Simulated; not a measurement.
`O[SiH2]F` + `[OH][AlH2]` → `O[SiH2][O][AlH2]` + H–F at 600 K and 1 bar (ligand exchange at the Si–F bond).

Isolated molecules relaxed with PBE0-D4/def2-TZVP; ΔE leaves out vibrations. CCSD(T)/CBS adds triple-zeta CCSD(T) − MP2 to the extrapolated MP2 energy (def2 sets, frozen cores). This one scheme is used for every species. One conformer a species, not always the lowest.

| species | CCSD(T)/CBS energy (Eh) | H − E (kJ/mol) | S (J/(mol·K)) |
| --- | --- | --- | --- |
| `O[SiH2]F` | -465.96250 | 127.7 | 331.5 |
| `[OH][AlH2]` | -319.03157 | 103.2 | 300.4 |
| `O[SiH2][O][AlH2]` | -684.59104 | 190.8 | 449.4 |
| H–F | -100.39570 | 42.3 | 194.0 |

H − E and S are ideal-gas, rigid-rotor, harmonic terms from PBE0-D4/def2-TZVP, for one conformer and one mirror image of each species. 1 Eh = 2625.50 kJ/mol, R = 8.31446 J/(mol·K).

Task: By hand: ΔE, ΔH, ΔS and ΔG.

Result: ΔE = (-684.59104) + (-100.39570) − (-465.96250) − (-319.03157) = 0.00733 Eh = 19.2 kJ/mol. Δ(H − E) = 190.8 + 42.3 − 127.7 − 103.2 = 2.2, so ΔH = 21.4 kJ/mol. ΔS = 449.4 + 194.0 − 331.5 − 300.4 = 11.5 J/(mol·K). ΔG = 21.4 − 600 × (11.5)/1000 = 14.5 kJ/mol.

Task: By hand: the equilibrium constant, and the temperature at which ΔG would vanish if ΔH and ΔS stayed fixed.

Result: log₁₀ K = −ΔG/(RT ln 10) = -1.3. ΔG = 0 at ΔH/ΔS = 1861 K, though so small a ΔS makes that figure unsure.

The number of gas molecules stays the same, so ΔS is small and ΔH decides. A doubt of 5 kJ/mol in ΔE shifts log₁₀ K by 0.4 here. Other conformers and mirror images would add mixing entropy, several J/(mol·K) or more a flexible species. Modes under 60 cm⁻¹, often nearly free rotors, make the harmonic entropy too high. These are equilibria of isolated gas molecules and say nothing of rates. Largest T1 diagnostic: 0.012 (customary marks: 0.02 for closed shells, 0.045 for open ones).

Wall-clock times of runs on species here (2 to 9 atoms): PBE0-D4/def2-TZVP relaxation (4 runs), 0.76 to 75 s each; PBE0-D4/def2-TZVP vibrational analysis (4 runs), 1.2 s to 2.1 min each. They ran on 2 threads of Arm Neoverse V1 (where recorded). Some hosts were shared, and the program was a development build.
